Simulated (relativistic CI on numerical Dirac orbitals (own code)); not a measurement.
# Line list: Electric-dipole lines, No88+

Calculated at this level of theory: Dirac-Coulomb-Breit CI, separate exchange-only KLI orbitals for each configuration, QED by a radiative potential, unscaled Slater integrals (own radial code, finite nucleus).

Configurations in the expansion (outside the closed core [Ne]): 3s²3p², 3s²3p3d, 3s3p³, 3s²3d², 3p⁴, 3s3p²3d, 3p²3d², 3s3p3d², 3p³3d, 3s²3d4s, 3s²3d4p, 3s²3p4s, 3s3p3d4s, 3s²3p4p, 3p³4s, 3s3p3d4p, 3s²3p4d, 3s²3p4f, 3p³4p, 3s3p²4s, 3p²3d4s, 3s3p²4p, 3p²3d4p, 3s3p²4d, 3s3p²4f, 3s²4s², 3s²3p5s, 3s²4s4p, 3s²3p5p, 3s²3p5d, 3s²3p5f, 3s²4p², 3s²3p5g, 3s3p4s², 3s3p4s4p, 3s3p²5s. Levels of other configurations are missing.

```tsv
λ vac (Å)	Lower	Upper	A (s⁻¹)	E lower (10³ cm⁻¹)	E upper (10³ cm⁻¹)
1.9965	3s3p³ ³P°2 [4]	3s3p²4d ³D3 [311]	4.35e+14	16654.6	66743.2
2.0002	3s²3p² ¹D2 [3]	3s²3p4d ³F°3 [298]	4.56e+14	14389.4	64385.5
2.0783	3s²3p3d ³F°2 [6]	3s²3p4f ³G3 [301]	9.15e+14	16948.1	65065.5
2.0814	3s3p²3d ³D1 [8]	3s3p²4f ³F°2 [313]	8.57e+14	19379.4	67424.4
2.0843	3s3p²3d ³D2 [9]	3s3p²4f ³F°3 [314]	9.42e+14	19477.1	67455.1
2.1041	3s²3p3d ³D°1 [7]	3s²3p4f ³F2 [302]	5.63e+14	17618.1	65143.7
2.1949	3s²3p3d ³P°2 [10]	3s²3p4f ³D3 [306]	8.85e+14	20067.0	65627.4
2.1951	3s²3p3d ³F°3 [11]	3s²3p4f ³G4 [308]	9.44e+14	20099.6	65655.5
2.1962	3s3p²3d ³D3 [12]	3s3p²4f ³F°4 [315]	9.54e+14	22444.7	67977.7
2.2016	3s3p²3d ³D2 [13]	3s3p²4f ³F°3 [317]	9.18e+14	22629.6	68050.4
5.6760	3s²3p² ³P0 [1]	3s²3p3d ³D°1 [7]	1.12e+14	0.0	17618.1
5.6857	3s²3p² ³P1 [2]	3s²3p3d ³P°1 [24]	9.75e+13	14289.4	31877.4
5.6905	3s3p²3d ³D2 [9]	3s3p3d² ³D°2 [68]	9.52e+13	19477.1	37050.1
5.7023	3s3p³ ¹P°1 [5]	3s3p²3d ³D1 [42]	1.08e+14	16911.4	34448.1
5.7081	3s²3p3d ³F°3 [11]	3s²3d² ¹G4 [75]	7.95e+13	20099.6	37618.5
5.7089	3s²3p² ¹D2 [3]	3s3p³ ¹D°2 [25]	9.42e+13	14389.4	31906.0
5.7175	3s3p²3d ³D3 [12]	3s3p3d² ³F°4 [96]	8.21e+13	22444.7	39934.9
5.7206	3s3p³ ³P°2 [4]	3s3p²3d ³D2 [38]	6.17e+13	16654.6	34135.2
5.7711	3s²3p² ¹D2 [3]	3s²3p3d ³F°3 [22]	4.73e+13	14389.4	31716.9
5.7981	3s²3p3d ³D°1 [7]	3s²3d² ³F2 [46]	1.25e+14	17618.1	34865.2
```

Terms are leading LS components. Brackets give the number of a level in order of energy, since labels repeat. The list gives strong lines, with weight on those to low levels, without lines whose two gauges differ by over a factor of 2.5, among the lowest 400 of 1108 levels, so that lines to higher ones, which can be the strongest, are missing. Levels whose partners in the same complex of configurations lie outside the list can be far off, and so can their lines. Rates are taken at the computed energies, electric ones in the length gauge.

At this charge energies of transitions that change n are usually good to better than 1 %, and those within a shell (Δn = 0) to a few per cent.

LS names give the leading component of a level, which can be under half, so a name can repeat, a term be missing and a line seem to break the LS rules.

Time and hardware: the run behind this took 2.9 s of wall time on one thread (processor not recorded).
